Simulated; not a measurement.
Species: the tungsten ion W2+. Configuration: [Xe] 4f14 5d4. Calculated with a radial shooting solver on a logarithmic mesh with Libxc functionals: Dirac Kohn-Sham, BLYP, spin-unpolarised, spherical densities, finite nucleus; open shells fill j = l - 1/2 first; Fermi nuclear charge, rms radius 5.3658 fm.

Radial electron density D(r) = 4 pi r^2 rho(r):

```
   r/bohr * D(r) (the largest magnitude, 135, reaches the edge; | marks zero)
 0.003046 |              *
 0.003545 |                  *
 0.004128 |                     *
 0.004805 |                         *
 0.005594 |                             *
  0.00646 |                                *
 0.007521 |                                    *
 0.008755 |                                       *
  0.01019 |                                         *
  0.01187 |                                          *
  0.01381 |                                          *
  0.01595 |                                         *
  0.01857 |                                       *
  0.02162 |                                     *
  0.02517 |                                     *
   0.0293 |                                      *
  0.03384 |                                          *
   0.0394 |                                              *
  0.04586 |                                                   *
  0.05339 |                                                      *
  0.06216 |                                                      *
  0.07236 |                                                  *
  0.08357 |                                             *
  0.09729 |                                          *
   0.1133 |                                           *
   0.1319 |                                               *
   0.1535 |                                                  *
   0.1787 |                                               *
   0.2064 |                                        *
   0.2402 |                               *
   0.2797 |                         *
   0.3256 |                          *
   0.3791 |                             *
   0.4378 |                              *
   0.5096 |                          *
   0.5933 |                   *
   0.6907 |             *
   0.8041 |         *
   0.9361 |       *
    1.081 |     *
    1.258 |    *
    1.465 |   *
    1.706 | *
    1.986 |*
    2.312 |*
     2.67 *
    3.108 *
    3.618 *
    4.212 *
    4.903 *
    5.708 *
    6.592 *
    7.675 *
```

D(r) has 4 maxima, at r = 0.0125, 0.0565, 0.157, 0.417 bohr, and minima at 0.0244, 0.102, 0.296 bohr, inside which lie 2.02, 11.14, 29.93 electrons.

The run behind this took 0.1 s on one thread (processor not recorded).
